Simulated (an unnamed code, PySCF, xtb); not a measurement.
Energy difference 2 R1 → P1 + P2, each structure at its B3LYP-D3(BJ)/def2-SVP stationary point, reached from a drawn start (curvature not checked).
R1, H4O4Ti (SMILES [OH][Ti]([OH])([OH])[OH]) (charge 0, multiplicity 1):
```
atom    x (Å)    y (Å)    z (Å)
----  -------  -------  -------
O      0.2705   1.6103  -0.7529
Ti     0.0000   0.0001  -0.0001
O     -1.0411   0.2186   1.4495
O     -0.8028  -1.1005  -1.1736
O      1.5732  -0.7282   0.4768
H      0.2145   1.8522  -1.6853
H     -0.9276  -0.1590   2.3301
H     -1.7221  -1.3933  -1.1871
H      2.4353  -0.3002   0.5427
```
P1, H6O7Ti2 (SMILES [OH][Ti]([OH])([OH])[O][Ti]([OH])([OH])[OH]) (charge 0, multiplicity 1):
```xyz
15

O      2.866    -0.637    -1.192
Ti     1.413    -0.441    -0.173
O      0.595    -2.057     0.087
O      1.885     0.254     1.408
O      0.175     0.638    -0.961
Ti    -1.398     0.843    -0.107
O     -1.654     2.526     0.455
O     -2.722     0.251    -1.153
O     -1.088    -0.223     1.338
H      3.780    -0.351    -1.072
H      0.938    -2.916    -0.188
H      1.195     0.393     2.076
H     -2.315     3.185     0.212
H     -2.767    -0.293    -1.947
H     -0.902    -1.172     1.218
```
P2, H2O (SMILES O) (charge 0, multiplicity 1):
```xyz
3

O      0.0000     0.0000     0.4007
H      0.0000     0.7570    -0.2004
H      0.0000    -0.7570    -0.2004
```

```json
[
 {"level": "GFN1-xTB", "reaction energy (eV)": "0.278"},
 {"level": "GFN2-xTB", "reaction energy (eV)": "-0.319"},
 {"level": "HF/def2-SVP", "reaction energy (eV)": "-0.278"},
 {"level": "HF/def2-TZVPP", "reaction energy (eV)": "-0.083"},
 {"level": "HF/def2-QZVPP", "reaction energy (eV)": "-0.085"},
 {"level": "SVWN5/def2-TZVPP", "reaction energy (eV)": "-0.436"},
 {"level": "PBE/def2-TZVPP", "reaction energy (eV)": "-0.257"},
 {"level": "PBE-D3(BJ)/def2-TZVPP", "reaction energy (eV)": "-0.355"},
 {"level": "PBE-D4/def2-TZVPP", "reaction energy (eV)": "-0.376"},
 {"level": "BLYP/def2-TZVPP", "reaction energy (eV)": "-0.155"},
 {"level": "BLYP-D3(BJ)/def2-TZVPP", "reaction energy (eV)": "-0.378"},
 {"level": "BLYP-D4/def2-TZVPP", "reaction energy (eV)": "-0.387"},
 {"level": "r2SCAN/def2-TZVPP", "reaction energy (eV)": "-0.360"},
 {"level": "r2SCAN-D3(BJ)/def2-TZVPP", "reaction energy (eV)": "-0.395"},
 {"level": "r2SCAN-D4/def2-TZVPP", "reaction energy (eV)": "-0.396"},
 {"level": "B3LYP/def2-TZVPP", "reaction energy (eV)": "-0.184"},
 {"level": "B3LYP-D3(BJ)/def2-TZVPP", "reaction energy (eV)": "-0.374"},
 {"level": "B3LYP-D4/def2-TZVPP", "reaction energy (eV)": "-0.371"},
 {"level": "PBE0/def2-TZVPP", "reaction energy (eV)": "-0.264"},
 {"level": "PBE0-D3(BJ)/def2-TZVPP", "reaction energy (eV)": "-0.363"},
 {"level": "PBE0-D4/def2-TZVPP", "reaction energy (eV)": "-0.371"},
 {"level": "M06-2X/def2-TZVPP", "reaction energy (eV)": "-0.366"},
 {"level": "wB97X-V/def2-TZVPP", "reaction energy (eV)": "-0.321"},
 {"level": "wB97M-V/def2-TZVPP", "reaction energy (eV)": "-0.343"},
 {"level": "MP2/def2-SVP", "reaction energy (eV)": "-0.655"},
 {"level": "MP2/def2-TZVPP", "reaction energy (eV)": "-0.469"},
 {"level": "MP2/def2-QZVPP", "reaction energy (eV)": "-0.465"},
 {"level": "MP2/CBS(def2-TZVPP, def2-QZVPP)", "reaction energy (eV)": "-0.460"},
 {"level": "SCS-MP2/def2-SVP", "reaction energy (eV)": "-0.585"},
 {"level": "SCS-MP2/def2-TZVPP", "reaction energy (eV)": "-0.395"},
 {"level": "SCS-MP2/def2-QZVPP", "reaction energy (eV)": "-0.389"},
 {"level": "CCSD/def2-SVP", "reaction energy (eV)": "-0.568"},
 {"level": "CCSD(T)/def2-SVP", "reaction energy (eV)": "-0.679"},
 {"level": "MP2/CBS(def2-TZVPP, def2-QZVPP) + ΔCCSD(T)/def2-SVP", "reaction energy (eV)": "-0.484"}
]
```

P less R. No zero-point or thermal terms; no spin–orbit coupling. One arrangement of each flexible species, with no search for the lowest.

Frozen-core correlation throughout. CBS: X⁻³ extrapolation of the correlation energy, Hartree–Fock from the larger set.

Programs: unnamed code (Gaussian basis) for Hartree–Fock, density functionals and correlated methods; PySCF for M06-2X and the D3/D4 terms; xtb for the GFN methods. No computed number here is a measurement.

The unnamed code is an electronic-structure program.
